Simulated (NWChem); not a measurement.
Molecule: CH₃BO; SMILES of its parts B.[C-]#[O+]

```xyz
6

B      0.0000     0.0000    -1.3357
H      0.8386     0.8386    -1.6601
H      0.3070    -1.1456    -1.6601
H     -1.1456     0.3070    -1.6601
O      0.0000     0.0000     1.3251
C      0.0000     0.0000     0.1764
```
Atoms are numbered in this order, from 1.

All runs: NWChem. Pople sets run with spherical d functions. Medium grid unless said otherwise, to which SCAN and Minnesota functionals are sensitive. Coordinates come from a PBE-D3(BJ)/def2-SVP optimisation. Level r2SCAN/6-31G*: single points from the atomic guess with DIIS by default; each run changes one setting, and all converged runs end within 0.3 mHa of each other.

| setting | SCF iterations |
|---|---|
| defaults | 9 |
| level shift of 0.5 Ha throughout | 14 |
| core-Hamiltonian guess | 12 |
| no level shifting | 9 |
| DIIS on 20 Fock matrices | 8 |
| 70 % damping for 30 cycles | 31 |
